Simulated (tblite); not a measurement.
Compound: C7H6FO (doublet state).
Cartesian coordinates in Å at the GFN2-xTB level; atoms count from 1:
```xyz
15
C7H6FO angstrom
O      2.7580    0.2005    0.7242
C      2.0408   -0.4415   -0.2977
C      0.5393   -0.3274   -0.1442
C     -0.3037   -1.3983   -0.0566
C     -1.6578   -1.3496    0.0834
C     -2.2449   -0.0868    0.1491
C     -1.4582    1.0477    0.0672
C     -0.0905    0.9192   -0.0792
F      0.6708    2.0385   -0.1646
H      2.5544    1.1437    0.7078
H      2.3253   -0.0400   -1.2839
H      2.3283   -1.4938   -0.2523
H     -2.2605   -2.2415    0.1470
H     -3.3146    0.0028    0.2648
H     -1.8912    2.0347    0.1133
```

All values are computed: GFN2-xTB (tblite) harmonic vibrations without scaling, gas phase. The method is semi-empirical: single wavenumbers can be off by several per cent or more. One conformer, not necessarily the lowest. Open shells enter through the occupations alone, without spin polarisation, and single modes of such species can be off by tens of per cent.

Harmonic wavenumbers (cm⁻¹): 65.0, 125.7, 195.3, 232.5, 337.3, 383.0, 417.1, 457.8, 483.9, 522.7, 563.3, 653.7, 762.3, 767.4, 798.6, 869.2, 895.1, 946.7, 1045.3, 1079.5, 1105.4, 1141.4, 1160.6, 1195.9, 1230.8, 1280.6, 1296.1, 1340.2, 1403.6, 1443.9, 1457.6, 1522.0, 1613.2, 2848.2, 2994.8, 3078.7, 3092.4, 3105.8, 3527.9.

A = 3023, B = 1413, C = 1011 MHz; mass 125.040 u (most abundant isotopes); point group C1, symmetry number 1; spin multiplicity 2.

Question: Zero-point energy?

Answer: ½Σν̃ = 23720 cm⁻¹ = 283.76 kJ/mol.

Question: Entropy at 298.15 K, 1 bar (ideal gas, RRHO, classical rotation)?

Answer: Translation 169.08, rotation 120.08, vibration 79.88, spin (R ln 2) 5.76: S = 374.8 J/(mol K).

Question: And Cp and H(298.15 K) − H(0)?

Answer: Cp = 134.16 J/(mol K), of which vibrations give 100.90 (their classical limit is 39 R = 324.3); H(298.15 K) − H(0) = 23.60 kJ/mol without the zero-point energy, 13.69 from vibrations.

Question: Blend soft modes into free rotors: weight 1/[1 + (100 cm⁻¹/ν̃)⁴] for the oscillator and the rest for a rotor with moment μB/(μ + B), μ = h/(8π²ν), B = 10⁻⁴⁴ kg m². What vibrational entropy results?

Answer: 75.89 J/(mol K) in place of 79.88, which changes −T·S at 298.15 K by +1.19 kJ/mol.

Question: How do the functions run with temperature in this model?

Answer: 
```csv
T (K),S (J/(mol K)),Cp (J/(mol K)),H − H(0) (kJ/mol),G − H(0) (kJ/mol),ln q(vib)
100,276.5,60.1,4.46,-23.19,0.79
200,329.2,96.7,12.27,-53.57,2.34
300,375.6,134.9,23.85,-88.84,4.12
500,460.6,199.6,57.69,-172.63,7.99
800,568.4,257.3,127.17,-327.58,13.83
1000,628.5,280.5,181.09,-447.41,17.50
```

q(vib) and H(0) count from the zero-point level.

Question: What must be added to the electronic energy to get the Gibbs energy at 298.15 K and 1 bar?

Answer: ZPE + [H(298.15 K) − H(0)] − T·S = 283.76 + 23.60 − 111.75 = 195.61 kJ/mol.

Hindered rotation and anharmonicity are outside this model. Other conformers, if any are populated, would add a mixing term that is left out. The structure is chiral; the term R ln 2 for an equal mix with its mirror image is left out.

The GFN2-xTB harmonic vibrations run behind this (15 atoms in its input) took 0.44 s of wall time on one thread of Arm Neoverse V1. The host was shared with other jobs.
